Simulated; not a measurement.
C3H9SSi, doublet, geometry from GFN2-xTB. Base run: the program with B3LYP/6-31G.

Geometry (Å):
```xyz
14

C     -0.6558     1.4744    -1.2147
Si    -0.0631    -0.0771    -0.2777
C      1.5162    -0.7799    -1.0827
C     -1.4372    -1.3988    -0.2393
S      0.3945     0.4817     1.7352
H     -0.8994     1.2333    -2.2446
H     -1.5420     1.8971    -0.7508
H      0.1107     2.2434    -1.2228
H      1.8763    -1.6507    -0.5432
H      1.3264    -1.0768    -2.1094
H      2.3136    -0.0429    -1.0889
H     -1.7001    -1.7110    -1.2452
H     -2.3344    -1.0169     0.2383
H     -1.1190    -2.2783     0.3121
```
Charge 0, spin multiplicity 2.
Orbitals are unrestricted.
All else is at the program's defaults.
Base energy -807.37180 Eh.

The base run was repeated with changes; each row names its change, and settings that it needs were set with it.

| change | ΔE vs base (kcal/mol) | <S^2> |
|---|---|---|
| base | 0.000 | 0.751 |
| charge = -1; multiplicity = 1 | ___ | 0.000 |
| charge = 0; multiplicity = 6; reference = restricted open-shell | 359.3 | 8.750 |
| charge = 0; multiplicity = 6 | 358.7 | 8.753 |
| charge = 0; multiplicity = 4 | 152.0 | 3.752 |
| charge = 1; multiplicity = 1 | ___ | 0.000 |
| charge = 2; multiplicity = 2 | 566.1 | 1.518 |
| charge = 2; multiplicity = 2; reference = restricted open-shell | 574.7 | 0.750 |
| charge = 0; multiplicity = 4; reference = restricted open-shell | 152.3 | 3.750 |
| charge = 1; multiplicity = 3 | ___ | ___ |
| reference = restricted open-shell | 0.167 | 0.750 |

Complete the blanks.


- charge = -1; multiplicity = 1, ΔE vs base (kcal/mol): -48.63
- charge = 1; multiplicity = 1, ΔE vs base (kcal/mol): 231.6
- charge = 1; multiplicity = 3, ΔE vs base (kcal/mol): 203.0
- charge = 1; multiplicity = 3, <S^2>: 2.006

All states are at the same geometry, so the differences are vertical. Another spin state of an ion may lie lower. Anions depend strongly on diffuse functions, and one that lies above the neutral species isn't bound at this level. A row whose <S^2> is well above S(S+1) is a mixture of spin states.
